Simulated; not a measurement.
The numbers below are computed, except where a source is named.
Species: Ti V. Configuration: [Ne] 3p6 4f2 (not the ground configuration).

Level of theory: scalar-relativistic Kohn-Sham, r2SCAN, spin-polarised, spherical densities, finite nucleus; open shells are filled with parallel spins first; meta-GGA in the generalised Kohn-Sham scheme; Fermi nuclear charge, rms radius 3.5921 fm (a radial shooting solver on a logarithmic mesh with Libxc functionals).

Energy parts (hartree):
| part | energy |
|---|---|
| total | -842.38959 |
| kinetic | 849.64334 |
| electron-nucleus | -1951.70644 |
| Hartree | 298.81740 |
| exchange-correlation | -39.14390 |

Orbitals (lengths in bohr, moments of r in powers of bohr):
| orbital | occ. | eigenvalue (hartree) | <r^4> |
|---|---|---|---|
| 1s down | 1 | -183.0497 | 0.0001096 |
| 1s up | 1 | -183.0492 | 0.0001096 |
| 2s down | 1 | -23.31347 | 0.02681 |
| 2s up | 1 | -23.31336 | 0.02681 |
| 2p down | 3 | -19.82701 | 0.02163 |
| 2p up | 3 | -19.82666 | 0.02163 |
| 3s up | 0 | -5.12880 | 1.546 |
| 3s down | 0 | -5.12614 | 1.539 |
| 3p up | 3 | -4.16462 | 1.923 |
| 3p down | 3 | -4.15663 | 1.884 |
| 3d up | 0 | -2.71460 | 2.815 |
| 3d down | 0 | -2.69236 | 2.589 |
| 4p up | 0 | -1.43706 | 60.54 |
| 4f up | 2 | -0.77771 | 163.6 |
| 5f up | 0 | -0.43965 | 1849 |

The highest occupied level is 4f up at -21.162 eV. The configuration is held as typed, so some empty levels lie below it. The density falls to 0.001 e/bohr^3 at r = 4.47 bohr. Summed over all electrons, <r^2> = 28.00 bohr^2, which gives a Langevin (diamagnetic) susceptibility term of -22.2 x 10^-6 cm^3/mol.

The run behind this needed 0.13 s of wall time on one thread (processor not recorded).
